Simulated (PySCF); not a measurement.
## Spectroscopy problems

PySCF 2.14.0 with density-fitted response routines calculation with structure optimised with GFN2-xTB and NMR shieldings at PBE0/pcSseg-1/GIAO; gas phase, non-relativistic Hamiltonian, one conformer, fast rotation and ring inversion assumed for equivalent nuclei.

δ = σ(ref) − σ, references computed at the same level: TMS for 1H, 13C. Splittings of carbon signals by F and P are missing where no couplings were computed. Where no couplings were computed, multiplicities follow the n + 1 count of equivalent neighbours, and m marks all less simple cases (inequivalent or close neighbours, rings, F or P nearby). Shifts are as computed. Against solution values, carbons near 30 ppm lie about +3 ppm off and those near 130 ppm about +5 ppm. Of 1211 compounds with measured shifts, 218 miss one by over three times the rms of a fit or turn the order of signals round; such compounds aren't used in these exercises. OH and NH positions are gas-phase values without hydrogen bonding to other molecules.

Q: C6H11NSi2. 1H NMR (300 MHz, computed): δ 7.94 (d, 2H), 7.72 (m, 1H), 7.69 (m, 2H), 5.38 (s, 2H), 4.87 (s, 3H), -0.27 (br s, 1H). 13C{1H} NMR (computed): δ 139.9 (C), 139.9 (CH), 136.2 (CH), 133.4 (CH). Identify the compound.

A: SMILES [SiH3]N[SiH2]c1ccccc1. Rings plus π bonds: 4 (1 ring in the answer). 4 carbon signals for 6 carbons: some carbons are equivalent by symmetry or fast rotation. Carbon types of the structure: 1 × C, 5 × CH, leaving 6 H on heteroatoms. δC 139.9: substituted aromatic carbon. δC 139.9, 136.2, 133.4: aromatic CH; the aromatic region. δH 7.94, 7.72, 7.69: hydrogen on an aromatic CH; ring-current deshielding. δH -0.27: hydrogen on a nitrogen bonded to 2 Si; labile proton, position sensitive to the medium.

The shifts were computed for this structure.

Q: C3H6N2O2Si. 1H NMR (400 MHz, computed): δ 8.53 (s, 1H), 5.33 (s, 2H), 5.08 (s, 3H). 13C{1H} NMR (computed): δ 185.0 (C), 162.1 (CH), 61.4 (CH2). Identify the compound.

A: SMILES [SiH3]OCc1ncno1. The formula gives 3 degrees of unsaturation (1 ring in the answer). 3 carbon signals for 3 carbons: no two carbons are equivalent. Carbon types of the structure: 1 × C, 1 × CH, 1 × CH2, leaving 3 H on heteroatoms. δC 185.0: substituted aromatic carbon next to the ring oxygen. δC 162.1: aromatic CH between two ring heteroatoms. δC 61.4: sp3 CH2 bonded to O, on an aromatic ring; pulled downfield by the heteroatom. δH 8.53: hydrogen on an aromatic CH between two ring heteroatoms; the ring current deshields protons in the ring plane.

The data come from this structure; uniqueness wasn't tested.

Q: C5H8F3NSi. 1H NMR (400 MHz, computed): δ 2.08 (s, 3H), 0.82 (br s, 2H), 0.39 (s, 3H). 13C{1H} NMR (computed): δ 138.4 (C), 112.7 (C), 85.1 (C), 5.6 (CH3), -2.1 (CH3). Identify the compound.

A: `N[Si@@](C#CC)(C)C(F)(F)F`. The formula gives 2 degrees of unsaturation (no ring in the answer). 5 carbon signals for 5 carbons: no two carbons are equivalent. Carbon types of the structure: 3 × C, 2 × CH3, leaving 2 H on heteroatoms. δC 138.4: CF3 carbon; 3 electronegative neighbours deshield it. δC 112.7, 85.1: alkyne carbon. δC 5.6: propargylic methyl carbon; saturated and bonded to C and H only. δC -2.1: methyl carbon bonded to Si; an electropositive neighbour leaves it electron-rich and shielded.

This is the structure that produced the data.

Time and hardware: 3 timed runs behind this (PBE0/pcSseg-1 NMR shielding; inputs of 14 to 20 atoms) took 48 to 96 s of wall time each, on one thread of various Arm Neoverse and Intel Xeon processors. The hosts were shared with other jobs, which can slow a run.
